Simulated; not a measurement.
Two members of one family (Tin-oxo cages), computed with an electronic-structure code in the gas phase; def2 core potentials for Sn, no spin–orbit coupling. The two geometries come from different levels. A dash marks a value that wasn't run or was left out as unsound. The structures are stationary points that may keep the symmetry of their start.

First: [(RSn)12O14(OH)6]2+, R = F (singlet, charge 2, r2SCAN-D4/def2-SVP geometry).

Cartesian coordinates in Å:
```
Sn 0.590 -3.290 -0.652
Sn -1.138 -1.494 -2.842
Sn -2.496 -2.314 0.072
Sn -0.125 1.649 -2.753
Sn -2.397 0.276 2.119
Sn 2.767 -1.355 0.908
Sn 0.125 -1.649 2.753
Sn 2.397 -0.276 -2.119
Sn -2.767 1.355 -0.908
Sn -0.590 3.290 0.652
Sn 1.138 1.494 2.842
Sn 2.496 2.314 -0.072
O -0.698 -1.630 -0.785
O 1.139 -2.634 1.272
O 2.207 -1.989 -1.015
O 0.585 -0.303 -3.070
O -1.839 0.463 -2.500
O -1.758 -1.718 1.952
O -3.115 -0.309 0.233
O 1.758 1.719 -1.952
O -1.139 2.634 -1.272
O -0.584 0.304 3.070
O -2.207 1.989 1.015
O 1.839 -0.463 2.500
O 3.115 0.309 -0.233
O 0.698 1.630 0.785
O 0.045 -3.222 -2.679
O -1.244 -4.001 0.084
O -2.883 -2.298 -1.993
O -0.045 3.222 2.679
O 1.243 4.000 -0.084
O 2.883 2.298 1.993
F 1.487 -4.974 -0.709
F -1.639 -1.723 -4.669
F -4.098 -3.210 0.601
F -0.188 2.646 -4.365
F -3.802 0.462 3.379
F 4.408 -2.131 1.454
F 0.188 -2.646 4.365
F 3.802 -0.462 -3.379
F -4.408 2.131 -1.454
F -1.487 4.974 0.709
F 1.639 1.723 4.669
F 4.098 3.210 -0.601
H 0.259 -3.867 -3.378
H -1.472 -4.913 0.336
H -3.676 -2.623 -2.454
H -0.259 3.867 3.378
H 1.473 4.913 -0.337
H 3.676 2.623 2.454
```

| level | HOMO (eV) | LUMO (eV) | gap (eV) | vertical EA (eV) |
| --- | --- | --- | --- | --- |
| PBE-D4/def2-SVP | -14.39 | -11.40 | 2.99 | 9.90 |
| r2SCAN-D4/def2-SVP | -14.99 | -11.39 | 3.60 | – |
| PBE0-D4/def2-SVP | -16.37 | -10.79 | 5.58 | 9.73 |

Second: [(RSn)12O14(OH)6]2+, R = Me (singlet, charge 2, PBE-D4/def2-SVP geometry).

```xyz
86

Sn   -0.865   -2.849   -1.831
Sn   -2.293    0.144   -2.643
Sn   -3.180   -1.436    0.241
Sn   -0.150    2.636   -1.948
Sn   -1.620    0.012    2.838
Sn    2.212   -2.319   -0.596
Sn    0.147   -2.612    1.946
Sn    1.612    0.005   -2.843
Sn   -2.231    2.334    0.587
Sn    0.850    2.869    1.817
Sn    2.284   -0.118    2.642
Sn    3.165    1.465   -0.249
O    -1.517   -0.992   -1.016
O     0.323   -3.165   -0.058
O     1.019   -1.929   -2.328
O    -0.294    0.820   -3.084
O    -2.100    1.920   -1.454
O    -1.802   -1.875    1.845
O    -2.913    0.464    1.204
O     1.791    1.880   -1.846
O    -0.340    3.175    0.058
O     0.287   -0.801    3.076
O    -1.031    1.948    2.325
O     2.102   -1.904    1.447
O     2.916   -0.453   -1.208
O     1.508    1.009    1.010
O    -1.892   -1.838   -3.454
O    -2.715   -3.296   -0.785
O    -4.051   -0.390   -1.462
O     1.882    1.858    3.447
O     2.619    3.379    0.642
O     4.023    0.563    1.533
C    -0.580   -4.756   -2.779
C    -3.325    0.951   -4.348
C    -5.007   -2.066    1.180
C    -0.230    4.358   -3.212
C    -2.674    0.018    4.700
C     3.665   -3.842   -0.977
C     0.242   -4.329    3.217
C     2.670   -0.004   -4.703
C    -3.691    3.848    0.964
C     0.582    4.771    2.782
C     3.313   -0.946    4.338
C     5.002    2.076   -1.184
H    -1.746   -2.028   -4.399
H    -2.973   -4.184   -0.475
H    -4.852   -0.738   -1.898
H     1.737    2.046    4.393
H     3.308    3.961    1.017
H     4.906    0.152    1.579
H    -1.522   -5.061   -3.272
H     0.231   -4.656   -3.524
H    -0.294   -5.491   -2.005
H    -3.933    1.809   -4.008
H    -2.569    1.283   -5.084
H    -3.972    0.171   -4.791
H    -4.750   -2.705    2.046
H    -5.547   -1.162    1.517
H    -5.621   -2.633    0.457
H    -1.187    4.883   -3.032
H     0.624    5.015   -2.963
H    -0.166    4.022   -4.264
H    -2.108   -0.592    5.428
H    -2.758    1.062    5.052
H    -3.679   -0.414    4.535
H     4.232   -3.572   -1.888
H     4.341   -3.908   -0.106
H     3.133   -4.801   -1.121
H     1.190   -4.862    3.018
H     0.205   -3.986    4.267
H    -0.622   -4.983    2.997
H     2.091    0.582   -5.439
H     3.664    0.452   -4.542
H     2.777   -1.052   -5.039
H    -4.174    3.642    1.936
H    -3.180    4.829    0.984
H    -4.438    3.820    0.149
H     1.509    5.049    3.317
H     0.348    5.521    2.004
H    -0.258    4.682    3.495
H     3.903   -1.817    4.000
H     3.976   -0.175    4.771
H     2.557   -1.267    5.079
H     4.756    2.807   -1.976
H     5.667    2.536   -0.430
H     5.482    1.181   -1.621
```

Task: Estimate how these quantities change from the first to the second (second minus first).

Result: 
```tsv
level	Δ HOMO (eV)	Δ LUMO (eV)	Δ gap (eV)	Δ vertical EA (eV)
PBE-D4/def2-SVP	3.41	3.96	0.56	-3.75
r2SCAN-D4/def2-SVP	3.69	4.09	0.40	–
PBE0-D4/def2-SVP	4.09	4.10	0.01	-3.91
```

Wall-clock times: r2SCAN-D4/def2-SVP single point (2 runs, 50 to 86 atoms), 6.5 to 7 s each; PBE-D4/def2-SVP single point (6 runs, 50 to 86 atoms), 4.2 to 18 s each; r2SCAN-D4/def2-SVP relaxation (50 atoms), 23 s; PBE0-D4/def2-SVP single point (8 runs, 50 to 86 atoms), 8.5 to 66 s each; PBE-D4/def2-SVP relaxation (86 atoms), 2.9 min. They ran on one NVIDIA H100 GPU, with 11 threads of AMD EPYC 7R13. Launch command of the longest: `dft run in.yaml --threads 11 --pin off --events-out ev --progress --plain --max-ram 166912MiB --backend cuda --devices 0, --max-vram 75GiB`. The times give a sense of scale, and aren't a controlled comparison. The hosts were shared with other jobs. The program was a development build.
